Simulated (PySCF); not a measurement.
# $^{15}$N chemical shifts

Computational details: geometry from GFN2-xTB, NMR shieldings at PBE0/pcSseg-1/GIAO, in PySCF 2.14.0 with density-fitted response routines (a single conformation, rapidly exchanging positions averaged, no relativistic terms, no solvent model).

Shieldings were converted by a linear fit to measured shifts: $^{15}$N: δ = -148.07 − 0.921σ (rms 6.3 ppm, 71 shifts vs CH3NO2, solution or neat liquid). A few per cent of atoms miss by over 2 rms, more outside the fitted compound classes.

Question: Give the $^{15}$N shifts of `F[SiH2]N[SiH2]CC(F)F`, `CCO[Si](N)(C#N)C#N`, `N[SiH2][SiH2]CC(F)(F)F`, `CN[SiH2][SiH2]C(F)(F)F`, `C=N[Si@](N)(C=O)CC#N`, `C[SiH2]O[SiH2]/N=C(\C)C=O`, `C[C@H]1N[SiH2][SiH2]C1(F)F`.

Answer: 
```csv
compound,environment,δ (ppm)
F[SiH2]N[SiH2]CC(F)F,"nitrogen bonded to 2 Si, H",-378.9
[CH3:1][CH2:2][O:3][Si:4]([NH2:5])([C:6]#[N:7])[C:8]#[N:9],N7/9: nitrile nitrogen (×2),-65.2
[CH3:1][CH2:2][O:3][Si:4]([NH2:5])([C:6]#[N:7])[C:8]#[N:9],"N5: nitrogen bonded to Si, 2 H",-361.0
N[SiH2][SiH2]CC(F)(F)F,"nitrogen bonded to Si, 2 H",-397.5
CN[SiH2][SiH2]C(F)(F)F,"nitrogen bonded to C, Si, H",-388.7
[CH2:1]=[N:2][Si@:3]([NH2:4])([CH:5]=[O:6])[CH2:7][C:8]#[N:9],N2: imine nitrogen,-1.9
[CH2:1]=[N:2][Si@:3]([NH2:4])([CH:5]=[O:6])[CH2:7][C:8]#[N:9],N9: nitrile nitrogen,-120.3
[CH2:1]=[N:2][Si@:3]([NH2:4])([CH:5]=[O:6])[CH2:7][C:8]#[N:9],"N4: nitrogen bonded to Si, 2 H",-371.0
C[SiH2]O[SiH2]/N=C(\C)C=O,imine nitrogen,-5.8
C[C@H]1N[SiH2][SiH2]C1(F)F,"nitrogen bonded to C, Si, H, in a 5-membered ring",-361.9
```

Run times: 7 timed runs behind this (PBE0/pcSseg-1 NMR shielding; inputs of 16 to 20 atoms) took 52 to 93 s of wall time each (median 60 s), on one thread of Arm Neoverse N1. The hosts were shared with other jobs.
